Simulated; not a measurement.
The numbers below are computed, except where a source is named.
Species: the rubidium ion Rb2+. Configuration: [Ar] 3d9 4s2 4p5 5p1 (not the ground configuration). Code: a radial shooting solver on a logarithmic mesh with Libxc functionals. Model: Dirac Kohn-Sham, BLYP, spin-unpolarised, spherical densities, finite nucleus; open shells fill j = l - 1/2 first; Fermi nuclear charge, rms radius 4.2036 fm.

Normalised radial functions P(r) = r R(r) (large component), r in bohr:

| r | 3d3/2 | 5p1/2 | 5p3/2 |
|---|---|---|---|
| 0.002443 | 0.0000 | 0.0009 | 0.0005 |
| 0.003258 | 0.0000 | 0.0014 | 0.0009 |
| 0.004345 | 0.0001 | 0.0022 | 0.0015 |
| 0.005795 | 0.0002 | 0.0035 | 0.0026 |
| 0.007791 | 0.0005 | 0.0057 | 0.0045 |
| 0.01039 | 0.0011 | 0.0092 | 0.0076 |
| 0.01386 | 0.0024 | 0.0147 | 0.0127 |
| 0.01849 | 0.0053 | 0.0231 | 0.0206 |
| 0.02485 | 0.0116 | 0.0359 | 0.0328 |
| 0.03315 | 0.0247 | 0.0532 | 0.0497 |
| 0.04421 | 0.0509 | 0.0749 | 0.0713 |
| 0.05897 | 0.1013 | 0.0978 | 0.0948 |
| 0.07928 | 0.1958 | 0.1144 | 0.1130 |
| 0.1057 | 0.3498 | 0.1102 | 0.1116 |
| 0.141 | 0.5791 | 0.0708 | 0.0758 |
| 0.1881 | 0.8726 | -0.0092 | -0.0015 |
| 0.2529 | 1.1804 | -0.1123 | -0.1049 |
| 0.3373 | 1.3793 | -0.1787 | -0.1761 |
| 0.4499 | 1.3714 | -0.1488 | -0.1543 |
| 0.6001 | 1.1320 | -0.0039 | -0.0163 |
| 0.8068 | 0.7423 | 0.1965 | 0.1842 |
| 1.076 | 0.3790 | 0.3091 | 0.3062 |
| 1.435 | 0.1403 | 0.2239 | 0.2353 |
| 1.914 | 0.0343 | -0.0613 | -0.0401 |
| 2.574 | 0.0046 | -0.4076 | -0.3887 |
| 3.432 | 0.0003 | -0.5842 | -0.5781 |
| 4.578 | 0.0000 | -0.5008 | -0.5072 |
| 6.106 | 0.0000 | -0.2648 | -0.2738 |
| 8.209 | 0.0000 | -0.0760 | -0.0804 |
| 10.95 | 0.0000 | -0.0110 | -0.0120 |

3d3/2: eigenvalue -147.59 eV, 0 radial nodes, <r> = 0.509 bohr, 90 % of the charge inside 0.823 bohr. 5p1/2: eigenvalue -12.332 eV, 3 radial nodes at r = 0.183, 0.604, 1.82 bohr, <r> = 3.94 bohr, 90 % of the charge inside 5.66 bohr. 5p3/2 (empty): eigenvalue -12.145 eV, 3 radial nodes at r = 0.187, 0.615, 1.85 bohr, <r> = 4.00 bohr, 90 % of the charge inside 5.73 bohr.

Run time: the calculation behind this took 0.15 s (wall time) on one thread (processor not recorded).
